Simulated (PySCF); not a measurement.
# Bh¹⁰²⁺: ionisation energy

Bh¹⁰²⁺ [He] 2s2 2p1 (2P) → Bh¹⁰³⁺ [He] 2s2 (1S), as a difference of total energies. Computed with PySCF 2.14 in an even-tempered Gaussian basis (17 s from 100 bohr⁻², ratio 2.2; 14 p from 130 bohr⁻², ratio 2.2; 5 d from 490 bohr⁻², ratio 2.4; 5 f from 730 bohr⁻², ratio 2.4; 4 g from 1100 bohr⁻², ratio 2.4), with the spin-free X2C one-electron Hamiltonian (Gaussian nucleus). Correlated levels: nothing frozen; virtual orbitals above 40 to 60 times the deepest correlated orbital energy dropped. The calculations carry no spin-orbit coupling.

```csv
method,ionisation energy (eV)
UHF,40344.2
LDA,40325.8
PBE,40348.2
PBE0,40347.4
r2SCAN,40354.5
r2SCANh,40353.5
TPSSh,40355.9
MP2 (all electrons),40344.8
SCS-MP2 (all electrons),40344.7
```

A first-order spin-orbit estimate (lowest level to lowest level, LS coupling) adds 4861.6 eV.

For this ion Breit and QED terms and the two-electron picture change, all absent here, outweigh the differences among the correlated methods.

First order in ζ underestimates the shift of j = l − 1/2 levels at high Z.

For comparison: 46900 ± 500 eV (theoretical estimate listed by NIST; NIST Atomic Spectra Database, ionization energies).
